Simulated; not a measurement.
**Question.** Name a neutral molecule of C, Ga, O, S and H with LUMO energy (PBE/def2-TZVPP) between -1.20 and -0.90 eV and size of the dipole moment (PBE/def2-TZVPP) between 1.95 and 2.25 D (PBE0-D4/def2-TZVP geometry).

**Answer.** `C[O][Ga]([CH3])[SH]` (-1.15 eV, 2.08 D). Other molecules can fit too; these were computed, each in one conformer that needn't be the lowest.

Wall-clock time of a run on this molecule: PBE0-D4/def2-TZVP vibrational analysis, 3.4 min. It ran on one NVIDIA H100 GPU, with 2 threads (processor not recorded). Shared GPU; development build.
